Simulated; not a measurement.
Results of a calculation; reference values are marked as such.
Species: Mo16+. Configuration: [Ar] 3d8 (the NIST ground configuration). Level of theory: scalar-relativistic Kohn-Sham, PBE, spin-unpolarised, spherical densities, point nucleus (a radial shooting solver on a logarithmic mesh with Libxc functionals).

Unscreened Slater integrals over Kohn-Sham orbitals (eV). Empty in this configuration: 4s.

| integral | value |
|---|---|
| F0(3d,3d) | 63.597 |
| F2(3d,3d) | 31.824 |
| F4(3d,3d) | 20.335 |
| F0(3d,3p) | 60.756 |
| F2(3d,3p) | 29.493 |
| G1(3d,3p) | 33.861 |
| G3(3d,3p) | 21.788 |
| F0(3d,3s) | 60.496 |
| G2(3d,3s) | 25.740 |
| F0(3d,2p) | 82.993 |
| F2(3d,2p) | 21.626 |
| G1(3d,2p) | 18.618 |
| G3(3d,2p) | 10.664 |
| F0(3d,4s) | 34.197 |
| G2(3d,4s) | 3.2677 |
| F0(3p,3p) | 59.091 |
| F2(3p,3p) | 29.846 |
| F0(3p,3s) | 58.830 |
| G1(3p,3s) | 38.760 |
| F0(3p,2p) | 79.129 |
| F2(3p,2p) | 17.947 |
| G0(3p,2p) | 7.0301 |
| G2(3p,2p) | 7.5751 |
| F0(3p,4s) | 33.845 |
| G1(3p,4s) | 3.2848 |
| F0(3s,3s) | 58.668 |
| F0(3s,2p) | 77.474 |
| G1(3s,2p) | 7.0822 |
| F0(3s,4s) | 33.797 |
| G0(3s,4s) | 2.4620 |
| F0(2p,2p) | 185.65 |
| F2(2p,2p) | 87.951 |
| F0(2p,4s) | 38.249 |
| G1(2p,4s) | 1.6957 |
| F0(4s,4s) | 27.237 |

Derived for the open shells (J is the average intra-shell exchange parameter used in DFT+U). 3d: Racah B = F2/49 - 5 F4/441 = 0.4189 eV, C = 35 F4/441 = 1.614 eV, C/B = 3.85, F4/F2 = 0.639, J = (F2 + F4)/14 = 3.726 eV.

Time and hardware: the calculation behind this took 0.09 s of wall time on one thread (processor not recorded).
